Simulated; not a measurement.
Starting geometry of a relaxation: C2H7F2Si2 (charge +1), drawn as F[CH+][Si@@H](F)C[SiH3].

```xyz
13

F      2.1338    -1.8113     0.3218
Si     0.9772    -0.7713    -0.3292
C      1.7601     0.8572    -0.6940
C     -0.4149    -0.5552     0.8995
F      3.0742     1.0561    -0.4181
Si    -1.8038     0.4312     0.1321
H      0.4502    -1.3526    -1.5729
H      1.1720     1.6559    -1.1318
H     -0.0369    -0.0267     1.7986
H     -0.7988    -1.5533     1.1943
H     -2.2863    -0.2558    -1.0752
H     -1.3218     1.7738    -0.2238
H     -2.9050     0.5519     1.0987
```
Charge +1, spin multiplicity 1.

Problem. Does this structure survive relaxation with B3LYP (VWN5)-D3(BJ)/def2-TZVP, restricted as run, and what comes out?

Solution. After 54 energy evaluations the energy has fallen by 3.38 eV and it rearranges, SMILES F[Si@@H]1C[F+][SiH2]C1. Against the intended bonding: No longer counted as bonds: Si6–H12 (1.47 → 3.47 Å). Newly counted as bonds: C3–H12 (3.25 → 1.09 Å), F5–Si6 (4.95 → 1.81 Å). The end point (C1): minimum.

Final geometry:
Bond lengths (Å): F1–Si2 1.587, Si2–C3 1.919, Si2–C4 1.874, Si2–H7 1.466, C3–F5 1.573, C3–H8 1.087, C3–H12 1.087, C4–Si6 1.845, C4–H9 1.094, C4–H10 1.094, F5–Si6 1.807, Si6–H11 1.465, Si6–H13 1.465; angles (°): F1–Si2–C3 106.3, F1–Si2–C4 109.6, F1–Si2–H7 111.8, C3–Si2–C4 101.1, C3–Si2–H7 109.9, C4–Si2–H7 117.2, Si2–C3–F5 104.0, Si2–C3–H8 118.1, Si2–C3–H12 118.0, F5–C3–H8 100.6, F5–C3–H12 100.8, H8–C3–H12 111.6, Si2–C4–Si6 108.4, Si2–C4–H9 109.0, Si2–C4–H10 109.6, Si6–C4–H9 111.3, Si6–C4–H10 110.5, H9–C4–H10 108.0, C3–F5–Si6 121.3, C4–Si6–F5 98.2, C4–Si6–H11 118.4, C4–Si6–H13 117.2, F5–Si6–H11 99.5, F5–Si6–H13 100.4, H11–Si6–H13 116.5.

Another start of this set ends 1.70 eV lower at this level (F[Si@@H]1CC[SiH2][F+]1; C1). On the way the run lingered on a plateau 2.58 eV above its end. Bonds are judged by distance (1.2 times the sum of covalent radii, 1.32 for bridging hydrogen, 1.5 where pieces are held stiffly; atoms across a flat four-ring of two O, N, S or halogen bridges, and doubly bridged s-block atoms, are not joined).
